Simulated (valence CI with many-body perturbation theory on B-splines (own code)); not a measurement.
Which ion has this spectrum?

A relativistic CI+MBPT calculation for an atom or ion with 7 electrons gives these levels (× 10³ cm⁻¹):

```csv
J,Parity,E,g
3/2,odd,0.00,1.25
3/2,odd,99446,1.39
5/2,odd,99522,1.10
1/2,odd,100488,0.52
5/2,even,104278,1.37
1/2,even,105968,1.87
3/2,even,106003,1.12
1/2,even,157374,1.95
1/2,odd,158857,0.60
3/2,odd,188235,1.30
3/2,even,189419,0.76
5/2,even,195146,1.16
3/2,odd,200677,1.24
3/2,even,204507,1.55
```

The energies are calculated, and their last digits are not significant.

Q: Which is it?
A. Rg104+
B. Ts110+
C. Cn105+
D. Fl107+

A: D. Fl107+, ground level (2s^2 2p1/2^2 2p3/2) J=3/2.

The run behind this took 5.1 min of wall time on one thread of Arm Neoverse N1. The host was shared with other jobs, which can slow a run.
